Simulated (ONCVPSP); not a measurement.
Scattering properties, ONCV potential for gadolinium (Gd)

ONCVPSP 4.0.1 input, shortened (lines: element, Z, core and valence counts, functional; n l f; lmax; l rc ep ncon nbas qcut; lloc lpopt rc5 dvloc0; l nproj debl; icmod fcfact rcfact), PBEsol, non-relativistic:

```
  Gd 64.00    8    5  -116133      upf
    1    0    2.00
    2    0    2.00
    2    1    6.00
    3    0    2.00
    3    1    6.00
    3    2   10.00
    4    0    2.00
    4    1    6.00
    4    2   10.00
    4    3    8.00
    5    0    2.00
    5    1    6.00
    6    0    2.00
    3
    0    2.20    0.00    3    7    7.00
    1    2.15    0.00    3    8    6.90
    2    0.85    0.00    4    8   18.70
    3    1.20    0.00    3    7   17.00
    4    5    0.85    2.00
    0    2    2.20
    1    3    3.10
    2    3    0.80
    3    2    0.40
    2    0.55    0.65
```

In the d channel the program set the typed energies aside and used -5.250, 0.250, 1.050 Ha.

The phase is arctan(r·R′/R) of the radial function R(r), unwrapped; energies in Ha, scanned from -7 to 5 Ha. A pole is an energy at which the radial function vanishes at the test radius. The pseudo phase is shifted by a multiple of π to meet the all-electron one at the reference energy, and phase errors are pseudo minus all-electron; the curves can meet again beyond the range given. Levels narrower than the energy grid can be missing from the lists of poles.

```
channel  radius (bohr)  reference energy (Ha)  poles, all-electron  poles, pseudo  unbroken range about the reference energy with phases within 0.05 rad  phase error 1 Ha above the reference energy (rad)
      s           2.23                  -0.13          -1.16, 4.18    -1.16, 4.09                                                        the whole range                                             -0.002
      p           2.18                  -0.87                -0.29          -0.29                                                        the whole range                                             -0.000
      d           0.86                  -5.25                -1.77          -1.77                                                        the whole range                                             +0.000
      f           1.22                  -0.24                 0.67           0.67                                                        the whole range                                             +0.000
```

Note: ghosts flagged at negative energy: s at -413.5 eV; GHOST(+) flagged for p at 109.3 eV. A true bound ghost makes a file unfit for plane-wave use.

Phases in the d channel:

```
E (Ha)  all-electron  pseudo
 -6.96        -0.710  -0.710
 -6.64        -0.853  -0.853
 -6.32        -0.971  -0.971
 -6.00        -1.069  -1.069
 -5.68        -1.149  -1.149
 -5.36        -1.216  -1.216
 -5.04        -1.273  -1.273
 -4.72        -1.321  -1.321
 -4.40        -1.363  -1.363
 -4.08        -1.399  -1.399
 -3.76        -1.431  -1.431
 -3.44        -1.459  -1.459
 -3.12        -1.485  -1.485
 -2.80        -1.508  -1.508
 -2.48        -1.529  -1.529
 -2.16        -1.549  -1.549
 -1.84        -1.567  -1.567
 -1.52        -1.584  -1.584
 -1.20        -1.601  -1.601
 -0.88        -1.616  -1.616
 -0.56        -1.631  -1.631
 -0.24        -1.645  -1.645
  0.08        -1.659  -1.659
  0.40        -1.673  -1.673
  0.72        -1.687  -1.687
  1.04        -1.700  -1.700
  1.36        -1.713  -1.713
  1.68        -1.727  -1.727
  2.00        -1.740  -1.740
  2.32        -1.754  -1.754
  2.64        -1.769  -1.769
  2.96        -1.783  -1.783
  3.28        -1.799  -1.799
  3.60        -1.814  -1.814
  3.92        -1.831  -1.831
  4.24        -1.849  -1.849
  4.56        -1.867  -1.867
  4.88        -1.887  -1.887
```

Timing: the ONCVPSP run behind this took 8.1 s of wall time on one thread (processor not recorded).
